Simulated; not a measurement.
Relaxation of [TiCl3(OH)]+ (intended: bonds Ti1–Cl2, Ti1–Cl3, Ti1–Cl4, Ti1–O5, O5–H6; every atom displaced at random, sigma 0.10 A). Method: B3LYP (VWN5)/def2-TZVP, unrestricted as run.

Input:
```yaml
crystal:
  periodic: [false, false, false]
  atoms:
    - { symbol: Ti, position_ang: [0.2255, -0.1314, -0.0151] }
    - { symbol: Cl, position_ang: [1.9473, 1.1382, -0.7085] }
    - { symbol: Cl, position_ang: [0.8809, -0.7852, 1.9895] }
    - { symbol: Cl, position_ang: [0.2146, -1.752, -1.3847] }
    - { symbol: O, position_ang: [-1.2797, 0.5971, 0.0415] }
    - { symbol: H, position_ang: [-1.9885, 0.9333, 0.0774] }
basis:
  gaussian: { orbitals: def2-TZVP }
hamiltonian:
  xc: b3lyp5
total_charge: 1
magnetization:
  spin_polarized: true
  initial_magnetization: 1
relax:
  f_tol: 0.004
  max_steps: 150
  escape_saddle: false
```

Output:

```
[...]
reference -62738.21087194 eV, -2305.5867240573 hartree; 41, 40 occupied and 152, 153 virtual orbitals, 1447 factors
relax step   4: F+E_penalty+E_count = -62738.21058533 eV  Δ(F+E_penalty+E_count) = -8.494e-2 eV  max|allowed force component| = 5.445e-1 eV/Å  Δτ_max = 0.1982 Å  (63 SCF iters, accepted)
these checks for a lower state are left out or cut short: starts, cluster_reference, orbital_swaps, neighbouring_geometries, increment
integrals: 0.16 GiB planned
1447 factors; their error is unknown
mean field: 2.02 GiB planned
mean field -62738.23050847 eV, -2305.5874456864 hartree, gradient 2.2e-5 eV, S^2 0.760154; 0 other end points of the search recorded, 0 dependent functions left out
the calculation of the forces begins
reference -62738.23079383 eV, -2305.5874561730 hartree; 41, 40 occupied and 152, 153 virtual orbitals, 1447 factors
relax step   5: F+E_penalty+E_count = -62738.23050847 eV  Δ(F+E_penalty+E_count) = -1.992e-2 eV  max|allowed force component| = 4.724e-1 eV/Å  Δτ_max = 0.1912 Å  (51 SCF iters, accepted)
these checks for a lower state are left out or cut short: starts, cluster_reference, orbital_swaps, neighbouring_geometries, increment
integrals: 0.16 GiB planned
1447 factors; their error is unknown
mean field: 2.02 GiB planned
mean field -62738.25852721 eV, -2305.5884753559 hartree, gradient 4.3e-5 eV, S^2 0.761247; 0 other end points of the search recorded, 0 dependent functions left out
the calculation of the forces begins
reference -62738.25881252 eV, -2305.5884858411 hartree; 41, 40 occupied and 152, 153 virtual orbitals, 1447 factors
relax step   6: F+E_penalty+E_count = -62738.25852721 eV  Δ(F+E_penalty+E_count) = -2.802e-2 eV  max|allowed force component| = 2.136e-1 eV/Å  Δτ_max = 0.0648 Å  (49 SCF iters, accepted)
these checks for a lower state are left out or cut short: starts, cluster_reference, orbital_swaps, neighbouring_geometries, increment
integrals: 0.16 GiB planned
1447 factors; their error is unknown
mean field: 2.02 GiB planned
mean field evaluation 128: about -62738.2604 eV, gradient 1.6e-3 eV
mean field -62738.26044810 eV, -2305.5885459475 hartree, gradient 1.7e-5 eV, S^2 0.761520; 0 other end points of the search recorded, 0 dependent functions left out
the calculation of the forces begins
reference -62738.26073326 eV, -2305.5885564269 hartree; 41, 40 occupied and 152, 153 virtual orbitals, 1447 factors
relax step   7: F+E_penalty+E_count = -62738.26044810 eV  Δ(F+E_penalty+E_count) = -1.921e-3 eV  max|allowed force component| = 7.077e-2 eV/Å  Δτ_max = 0.0222 Å  (49 SCF iters, accepted)
these checks for a lower state are left out or cut short: starts, cluster_reference, orbital_swaps, neighbouring_geometries, increment
integrals: 0.16 GiB planned
1447 factors; their error is unknown
mean field: 2.02 GiB planned
mean field -62738.26114402 eV, -2305.5885715221 hartree, gradient 1.9e-5 eV, S^2 0.761542; 0 other end points of the search recorded, 0 dependent functions left out
the calculation of the forces begins
reference -62738.26142919 eV, -2305.5885820019 hartree; 41, 40 occupied and 152, 153 virtual orbitals, 1447 factors
relax step   8: F+E_penalty+E_count = -62738.26114402 eV  Δ(F+E_penalty+E_count) = -6.959e-4 eV  max|allowed force component| = 6.314e-2 eV/Å  Δτ_max = 0.0198 Å  (50 SCF iters, accepted)
these checks for a lower state are left out or cut short: starts, cluster_reference, orbital_swaps, neighbouring_geometries, increment
integrals: 0.16 GiB planned
1447 factors; their error is unknown
mean field: 2.02 GiB planned
mean field -62738.26242663 eV, -2305.5886186568 hartree, gradient 2.4e-5 eV, S^2 0.761405; 0 other end points of the search recorded, 0 dependent functions left out
the calculation of the forces begins
reference -62738.26271174 eV, -2305.5886291346 hartree; 41, 40 occupied and 152, 153 virtual orbitals, 1447 factors
relax step   9: F+E_penalty+E_count = -62738.26242663 eV  Δ(F+E_penalty+E_count) = -1.283e-3 eV  max|allowed force component| = 5.436e-2 eV/Å  Δτ_max = 0.0139 Å  (49 SCF iters, accepted)
these checks for a lower state are left out or cut short: starts, cluster_reference, orbital_swaps, neighbouring_geometries, increment
integrals: 0.16 GiB planned
1447 factors; their error is unknown
mean field: 2.02 GiB planned
mean field -62738.26534272 eV, -2305.5887258214 hartree, gradient 2.0e-5 eV, S^2 0.761218; 0 other end points of the search recorded, 0 dependent functions left out
the calculation of the forces begins
reference -62738.26562791 eV, -2305.5887363019 hartree; 41, 40 occupied and 152, 153 virtual orbitals, 1447 factors
relax step  10: F+E_penalty+E_count = -62738.26534272 eV  Δ(F+E_penalty+E_count) = -2.916e-3 eV  max|allowed force component| = 7.642e-2 eV/Å  Δτ_max = 0.0469 Å  (48 SCF iters, accepted)
these checks for a lower state are left out or cut short: starts, cluster_reference, orbital_swaps, neighbouring_geometries, increment
integrals: 0.16 GiB planned
1447 factors; their error is unknown
mean field: 2.02 GiB planned
mean field -62738.26697829 eV, -2305.5887859273 hartree, gradient 1.8e-5 eV, S^2 0.761408; 0 other end points of the search recorded, 0 dependent functions left out
the calculation of the forces begins
reference -62738.26726355 eV, -2305.5887964107 hartree; 41, 40 occupied and 152, 153 virtual orbitals, 1447 factors
relax step  11: F+E_penalty+E_count = -62738.26697829 eV  Δ(F+E_penalty+E_count) = -1.636e-3 eV  max|allowed force component| = 6.622e-2 eV/Å  Δτ_max = 0.0357 Å  (47 SCF iters, accepted)
these checks for a lower state are left out or cut short: starts, cluster_reference, orbital_swaps, neighbouring_geometries, increment
integrals: 0.16 GiB planned
1447 factors; their error is unknown
mean field: 2.02 GiB planned
mean field evaluation 160: about -62738.0788 eV, gradient 4.6e-3 eV
mean field -62738.26732322 eV, -2305.5887986034 hartree, gradient 1.4e-5 eV, S^2 0.761369; 0 other end points of the search recorded, 0 dependent functions left out
the calculation of the forces begins
reference -62738.26760858 eV, -2305.5888090900 hartree; 41, 40 occupied and 152, 153 virtual orbitals, 1447 factors
relax step  12: F+E_penalty+E_count = -62738.26732322 eV  Δ(F+E_penalty+E_count) = -3.449e-4 eV  max|allowed force component| = 8.668e-3 eV/Å  Δτ_max = 0.0182 Å  (49 SCF iters, accepted)
these checks for a lower state are left out or cut short: starts, cluster_reference, orbital_swaps, neighbouring_geometries, increment
integrals: 0.16 GiB planned
1447 factors; their error is unknown
mean field: 2.02 GiB planned
mean field -62738.26736569 eV, -2305.5888001642 hartree, gradient 2.0e-5 eV, S^2 0.761368; 0 other end points of the search recorded, 0 dependent functions left out
the calculation of the forces begins
reference -62738.26765108 eV, -2305.5888106522 hartree; 41, 40 occupied and 152, 153 virtual orbitals, 1447 factors
relax step  13: F+E_penalty+E_count = -62738.26736569 eV  Δ(F+E_penalty+E_count) = -4.247e-5 eV  max|allowed force component| = 4.878e-3 eV/Å  Δτ_max = 0.0050 Å  (40 SCF iters, accepted)
these checks for a lower state are left out or cut short: starts, cluster_reference, orbital_swaps, neighbouring_geometries, increment
integrals: 0.16 GiB planned
1447 factors; their error is unknown
mean field: 2.02 GiB planned
mean field -62738.26736683 eV, -2305.5888002061 hartree, gradient 2.8e-5 eV, S^2 0.761370; 0 other end points of the search recorded, 0 dependent functions left out
the calculation of the forces begins
reference -62738.26765223 eV, -2305.5888106943 hartree; 41, 40 occupied and 152, 153 virtual orbitals, 1447 factors
relax step  14: F+E_penalty+E_count = -62738.26736683 eV  Δ(F+E_penalty+E_count) = -1.140e-6 eV  max|allowed force component| = 8.512e-4 eV/Å  Δτ_max = 0.0005 Å  (35 SCF iters, accepted)
integrals: 0.16 GiB planned
1447 factors; their error is unknown
mean field: 2.02 GiB planned
mean field evaluation 192: about -62738.2673 eV, gradient 1.3e-1 eV
mean field -62738.26736683 eV, -2305.5888002061 hartree, gradient 2.8e-5 eV, S^2 0.761370; 3 other end points of the search recorded, 0 dependent functions left out
the calculation of the forces begins
reference -62738.26765223 eV, -2305.5888106943 hartree; 41, 40 occupied and 152, 153 virtual orbitals, 1447 factors
Total energy: -62738.26765223 eV, -2305.5888106943 hartree
Atom 0 at     0.162775    -0.218614    -0.111807 Å, force    -0.000851     0.000773     0.000495 eV/Å
Atom 1 at     2.036146     1.067210    -0.278937 Å, force    -0.000235    -0.000209     0.000002 eV/Å
Atom 2 at     1.266896    -0.590893     1.846015 Å, force    -0.000031     0.000043    -0.000214 eV/Å
Atom 3 at     0.061724    -1.883671    -1.447232 Å, force     0.000064    -0.000057    -0.000114 eV/Å
Atom 4 at    -1.306384     0.659802     0.041980 Å, force     0.000724    -0.000376    -0.000172 eV/Å
Atom 5 at    -2.221056     0.966165    -0.049918 Å, force     0.000328    -0.000174     0.000003 eV/Å
Dipole moment:    -0.486726     0.275434     0.038649 e Å
```

Vibrations at the relaxed geometry, end of the output:

```
mean field -62738.26736228 eV, -2305.5888000387 hartree, gradient 2.4e-6 eV, S^2 0.761369; 0 other end points of the search recorded, 0 dependent functions left out
the calculation of the forces begins
reference -62738.26764743 eV, -2305.5888105177 hartree; 41, 40 occupied and 152, 153 virtual orbitals, 1447 factors
Total energy: -62738.26765008 eV, -2305.5888106154 hartree
Atom 0 at     0.162775    -0.218614    -0.111807 Å, force    -0.000932     0.000627     0.000533 eV/Å
Atom 1 at     2.036146     1.067210    -0.278937 Å, force    -0.000157    -0.000154    -0.000039 eV/Å
Atom 2 at     1.266896    -0.590893     1.846014 Å, force    -0.000054     0.000051    -0.000224 eV/Å
Atom 3 at     0.061724    -1.883671    -1.447232 Å, force     0.000083     0.000013    -0.000096 eV/Å
Atom 4 at    -1.306384     0.659802     0.041980 Å, force     0.000728    -0.000363    -0.000176 eV/Å
Atom 5 at    -2.221056     0.966166    -0.049918 Å, force     0.000333    -0.000174     0.000002 eV/Å
Dipole moment:    -0.486726     0.275434     0.038649 e Å
Vibrations: 83.38 112.74 120.93 141.00 172.47 298.16 317.70 393.42 406.82 533.72 893.86 3765.58 cm⁻¹, zero-point energy 0.448810 eV
```

Outcome: the intended bonds are there; minimum. The multiplicity was held at 2; other spin states were not compared, and one may lie lower. <S²> = 0.76. Bonds are judged by distance (1.2 times the sum of covalent radii, 1.32 for bridging hydrogen, 1.5 where pieces are held stiffly; atoms across a flat four-ring of two O, N, S or halogen bridges, and doubly bridged s-block atoms, are not joined).
